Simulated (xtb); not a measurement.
xtb input (GFN2-xTB):

```bash
xtb mol.xyz --gfn 2 --sp --chrg 1 --uhf 0
```
mol.xyz:
```
2

Se    -0.00000000    -0.00000000    -0.68077172
Cl     0.00000000     0.00000000     1.36154344
```

End of the output:

```
         :::::::::::::::::::::::::::::::::::::::::::::::::::::
         ::                     SUMMARY                     ::
         :::::::::::::::::::::::::::::::::::::::::::::::::::::
         :: total energy              -7.211420718179 Eh    ::
         :: gradient norm              0.002139644094 Eh/a0 ::
         :: HOMO-LUMO gap              0.000000000304 eV    ::
         ::.................................................::
         :: SCC energy                -7.214614318875 Eh    ::
         :: -> isotropic ES            0.132252644613 Eh    ::
         :: -> anisotropic ES         -0.005614050038 Eh    ::
         :: -> anisotropic XC         -0.006459455076 Eh    ::
         :: -> dispersion             -0.000818329764 Eh    ::
         :: repulsion energy           0.003193600697 Eh    ::
         :: add. restraining           0.000000000000 Eh    ::
         :: total charge               1.000000000000 e     ::
         :::::::::::::::::::::::::::::::::::::::::::::::::::::

           -------------------------------------------------
          |                Property Printout                |
           -------------------------------------------------

    * Orbital Energies and Occupations

         #    Occupation            Energy/Eh            Energy/eV
      -------------------------------------------------------------
         1        2.0000           -1.3007040             -35.3940
         2        2.0000           -0.9853181             -26.8119
         3        2.0000           -0.7621422             -20.7389
         4        2.0000           -0.7374537             -20.0671
         5        2.0000           -0.7374537             -20.0671
         6        1.0000           -0.6436264             -17.5140 (HOMO)
         7        1.0000           -0.6436264             -17.5140 (LUMO)
         8                         -0.4876291             -13.2691
         9                         -0.2616106              -7.1188
        10                         -0.2616106              -7.1188
        11                         -0.2585136              -7.0345
        12                         -0.2585136              -7.0345
        13                         -0.2312280              -6.2920
        14                         -0.2204055              -5.9975
        15                         -0.2204055              -5.9975
        16                         -0.1326859              -3.6106
Note: The following floating-point exceptions are signalling: IEEE_DENORMAL
normal termination of xtb
        17                         -0.1326859              -3.6106
        18                          0.4606244              12.5342
      -------------------------------------------------------------
                  HL-Gap            0.0000000 Eh            0.0000 eV
             Fermi-level           -0.6436264 Eh          -17.5140 eV

     #   Z          covCN         q      C6AA      α(0)
     1  34 Se       0.892     0.729   204.603    25.068
     2  17 Cl       0.892     0.271    91.419    14.627

 Mol. C6AA /au·bohr⁶  :        567.492040
 Mol. C8AA /au·bohr⁸  :      33163.600697
 Mol. α(0) /au        :         39.695830

Wiberg/Mayer (AO) data.
largest (>0.10) Wiberg bond orders for each atom

 ---------------------------------------------------------------------------
     #   Z sym  total        # sym  WBO       # sym  WBO       # sym  WBO
 ---------------------------------------------------------------------------
     1  34 Se   1.479 --     2 Cl   1.479
     2  17 Cl   1.479 --     1 Se   1.479
 ---------------------------------------------------------------------------

Topologies differ in total number of bonds
Writing topology from bond orders to xtbtopo.mol

molecular dipole:
                 x           y           z       tot (Debye)
 q only:        0.000       0.000      -0.242
   full:        0.000      -0.000       0.564       1.434
molecular quadrupole (traceless):
                xx          xy          yy          xz          yz          zz
 q only:       -1.500       0.000      -1.500       0.000       0.000       2.999
  q+dip:       -2.421       0.000      -2.421      -0.000      -0.000       4.843
   full:       -2.298       0.000      -2.298      -0.000      -0.000       4.596

           -------------------------------------------------
          | TOTAL ENERGY               -7.211420718179 Eh   |
          | GRADIENT NORM               0.002139644094 Eh/α |
          | HOMO-LUMO GAP               0.000000000304 eV   |
           -------------------------------------------------

------------------------------------------------------------------------
------------------------------------------------------------------------
 total:
 SCF:
```

This is an excited singlet: at this geometry the triplet lies 1.04 eV lower at CCSD(T)/CBS(def2-TZVPPD,def2-QZVPPD).
